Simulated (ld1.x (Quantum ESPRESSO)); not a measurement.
**LDA (PZ) PAW dataset for nitrogen (N), non-relativistic all-electron reference.**

ld1.x (Quantum ESPRESSO) 7.5 input, shortened:

```
&input
   title='N', zed=7., rel=0, dft='PZ', iswitch=3,
   config='[He] 2s2 2p3 3d-2'
 /
 &inputp
   pseudotype=3, lpaw=.true., tm=.true., lloc=-2, rcloc=0.70,
   nlcc=.true., new_core_ps=.true., rcore=0.75,
   which_augfun='PSQ', rmatch_augfun_nc=.true.
 /
6
2S  1  0   2.00   0.00  0.60  0.75  0.0
2S  1  0   0.00   3.40  0.60  0.75  0.0
2P  2  1   3.00   0.00  1.70  1.95  0.0
2P  2  1   0.00   2.25  1.70  1.95  0.0
3D  3  2  -2.00   0.05  1.35  1.65  0.0
3D  3  2  -2.00   2.30  1.35  1.65  0.0
 &test
   configts(1)='2s2 2p3'
 /
```

All-electron outer shells of the reference configuration (LDA (PZ), non-relativistic, ld1.x):

| shell | level (eV) | outermost node (bohr) | outermost maximum (bohr) |
| --- | --- | --- | --- |
| 2s | -18.40 | 0.32 | 1.02 |
| 2p | -7.25 | – | 0.97 |

Q: Does the generator finish with these settings?

A: Yes, a potential is produced and its reference levels are reproduced.

Q: Is the overlap operator S = 1 + Σ q|β⟩⟨β| positive definite (Bessel basis up to 400 Ry)?

A: No: its lowest eigenvalue is -5.398, in the p channel, so the generalised eigenproblem breaks down once the basis is large enough.

Its largest configuration-test error is -1336 meV (2s2 2p2), which is poor. Test run stopped at test 2 of 9 (negative rho).

The ghost test of this file was not conclusive. Its overlap operator is not positive definite in a basis up to 400 Ry (lowest eigenvalue p -5.40, d -2.19), so the file is unfit for use: the generalised eigenproblem breaks down once the basis is large enough, and its test numbers describe a broken file.

The calculation behind this took 1.5 s of wall time on one thread (processor not recorded).
